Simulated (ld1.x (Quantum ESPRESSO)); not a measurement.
# How hard is this Ge (Z = 32) ultrasoft potential?

| Item | Value |
| --- | --- |
| Element | Ge (Z = 32) |
| Generator | ld1.x (Quantum ESPRESSO) 7.5 |
| Type | ultrasoft |
| Functional | PBE |
| Relativity | fully relativistic |
| Frozen core | [Ar] 3d10 |
| Valence charge | 4 |
| Reference configuration | 4s2 4p1 (charge +1) |
| Partial waves | 4s (bound): rcut 1.35, rcutus 1.85 bohr; 4s channel at 0.75 Ry: rcut 1.35, rcutus 1.85 bohr; 4p (bound): rcut 1.75, rcutus 2.20 bohr; 4p channel at 0.05 Ry: rcut 1.75, rcutus 2.20 bohr |
| Local potential | all-electron potential smoothed inside 2.05 bohr (lloc = -1) |
| Core correction | Bessel-smoothed model core inside 1.15 bohr |
| Augmentation charge | PSQ, inside the norm-conserving radii |

Open shells are filled in proportion to 2j + 1 (rel_dist='average').

The pseudo-atom Hamiltonian at the reference potential is diagonalised in spherical Bessel functions j_l(qr) that vanish at 20 bohr, with q² up to the cutoff. All-electron valence levels (Ry): 4s -1.4593, 4p1/2 -0.8383, 4p3/2 -0.8204.

Task: How do the lowest levels (Ry) of each channel move with the cutoff, and are there ghosts?

Result:

| cutoff (Ry) | s #1 | s #2 | p1/2 #1 | p3/2 #1 | p3/2 #2 | d #1 | f #1 | Σ f·Δε (mRy) |
| --- | --- | --- | --- | --- | --- | --- | --- | --- |
| 8 | -1.4571 | -0.3343 | -0.8344 | -0.8173 | -0.2087 | -0.2514 | -0.0547 | 7.9 |
| 10 | -1.4587 | -0.3350 | -0.8368 | -0.8192 | -0.2091 | -0.2533 | -0.0547 | 2.8 |
| 12 | -1.4591 | -0.3353 | -0.8377 | -0.8199 | -0.2092 | -0.2543 | -0.0547 | 1.1 |
| 15 | -1.4591 | -0.3354 | -0.8382 | -0.8203 | -0.2092 | -0.2548 | -0.0547 | 0.6 |
| 18 | -1.4592 | -0.3354 | -0.8383 | -0.8204 | -0.2092 | -0.2550 | -0.0547 | 0.4 |
| 21 | -1.4593 | -0.3354 | -0.8383 | -0.8204 | -0.2092 | -0.2551 | -0.0547 | 0.2 |
| 400 | -1.4594 | -0.3354 | -0.8383 | -0.8204 | -0.2092 | -0.2551 | -0.0547 | 0.0 |

Result: no extra level below or beside the all-electron valence levels (s, p1/2, p3/2, d, f tested); 10 mRy is reached at 8 Ry and 1 mRy at 15 Ry.

Cost: the run behind this needed 2.3 s of wall time on one thread (processor not recorded).
